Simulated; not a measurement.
Question: Spin polarisation of the 4d5 shell in Tc2+. Start: [Kr] 4d(up 2.5, down 2.5); electrons of 4d are moved from spin down to spin up, other shells keep equal spins. Calculated with a radial shooting solver on a logarithmic mesh with Libxc functionals: scalar-relativistic Kohn-Sham, r2SCAN, spin-polarised, spherical densities, finite nucleus; meta-GGA in the generalised Kohn-Sham scheme; Fermi nuclear charge, rms radius of each element as measured or else 0.836 A^(1/3) + 0.57 fm. Estimate the energy gained and the exchange splitting at a moment of 5 Bohr magnetons.

Answer: At moment 5 the spin-polarisation energy is -6.279 eV and the 4d exchange splitting 5.470 eV, that is 1.094 eV per Bohr magneton; E = -I m^2/4 would give I = 1.005 eV.

Cost: two timed runs behind this took 0.12 s of wall time each, on one thread (processor not recorded).
